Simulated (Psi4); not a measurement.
Cl₄Te, charge +1, doublet, geometry from GFN2-xTB (a state made from the parent by changing its charge; the spin is typed, not shown lowest) (all electrons, no relativity); PBE/3-21G (Psi4).

A correct input:

Psi4 was given this input:
```
memory 2 GB

molecule mol {
1 2
  Te   -0.005723    0.012366    0.266931
  Cl    1.113373   -1.434956   -1.088995
  Cl    1.852796    1.507257    0.739926
  Cl   -1.062936    1.325968   -1.263560
  Cl   -1.885727   -1.436095    0.796134
}

set basis 3-21g
set reference uks
set scf_type pk

energy('pbe')
print_variables()
```

It converges to -8416.07657 Eh.

Edit:
```diff
-energy('pbe')
+energy('peb')
 print_variables()
```

**Question.** What happens when this is run?

**Answer.** The functional is misspelt as peb. The program stops before any SCF cycle: `psi4.driver.p4util.exceptions.MissingMethodError: Method=peb is not available for any derivative level. Did you mean? pbeh pbe0 pbe pkzb`.

Edit:
```diff
 molecule mol {
-1 2
+2 1
```

**Question.** Predict the outcome of the edited job.

**Answer.** Charge and multiplicity are swapped. The run ends without an error, but with the wrong result: -8415.48749 Eh against -8416.07657 Eh for the correct input (369.7 kcal/mol). Signs: <S^2> 0.00 in place of 0.75.

Edit:
```diff
+symmetry d2h
 }
```

**Question.** What happens when this is run?

**Answer.** A point group was forced that the molecule lacks. The program stops before any SCF cycle: `Fatal Error: User specified point group (D2h) is not a subgroup of the highest`.

Edit:
```diff
 1 2
-  Te   -0.005723    0.012366    0.266931
-  Cl    1.113373   -1.434956   -1.088995
-  Cl    1.852796    1.507257    0.739926
-  Cl   -1.062936    1.325968   -1.263560
-  Cl   -1.885727   -1.436095    0.796134
+Te   -0.01081441    0.02336892    0.50442656
+Cl    2.10396950   -2.71167445   -2.05790228
+Cl    3.50127670    2.84830240    1.39825732
+Cl   -2.00865834    2.50571605   -2.38778276
+Cl   -3.56350846   -2.71382543    1.50447586
 }
```

**Question.** Predict the outcome of the edited job.

**Answer.** Coordinates in bohr were typed where the program reads ångström. The run doesn't converge: `Could not converge SCF iterations in 100 iterations.`.
